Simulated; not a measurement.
Species: Be. Configuration: [He] 2s2 (the NIST ground configuration).

Calculated with a radial shooting solver on a logarithmic mesh with Libxc functionals: scalar-relativistic Kohn-Sham, PBE, spin-polarised, spherical densities, point nucleus.

Energy parts (Ry):
| part | energy |
|---|---|
| total | -29.26574 |
| kinetic | 29.13339 |
| electron-nucleus | -67.30069 |
| Hartree | 14.34105 |
| exchange-correlation | -5.43950 |

Orbitals (lengths in bohr, moments of r in powers of bohr; <r^-3> diverges for s and p1/2; r(max) is where P^2 peaks; r(90%) holds 90 % of the orbital's charge):
orbital,occ.,eigenvalue (Ry),r(90%),r(max),<r^-3>
1s,2,-7.80652,0.760,0.2661,-
2s,2,-0.41231,4.14,2.042,-

The highest occupied level is 2s at -5.610 eV. Summed over all electrons, <r^2> = 16.77 bohr^2, which gives a Langevin (diamagnetic) susceptibility term of -13.3 x 10^-6 cm^3/mol. For comparison, the ionisation energy in NIST's Atomic Spectra Database is 9.323 eV (measured). In exact Kohn-Sham theory the highest level is minus the ionisation energy, but local and semilocal functionals leave it too shallow, through self-interaction and a potential that decays too fast; potentials with the right tail come closer. The density falls to 0.001 e/bohr^3 at r = 4.12 bohr.

Timing: the calculation behind this took 0.09 s of wall time on one thread (processor not recorded).
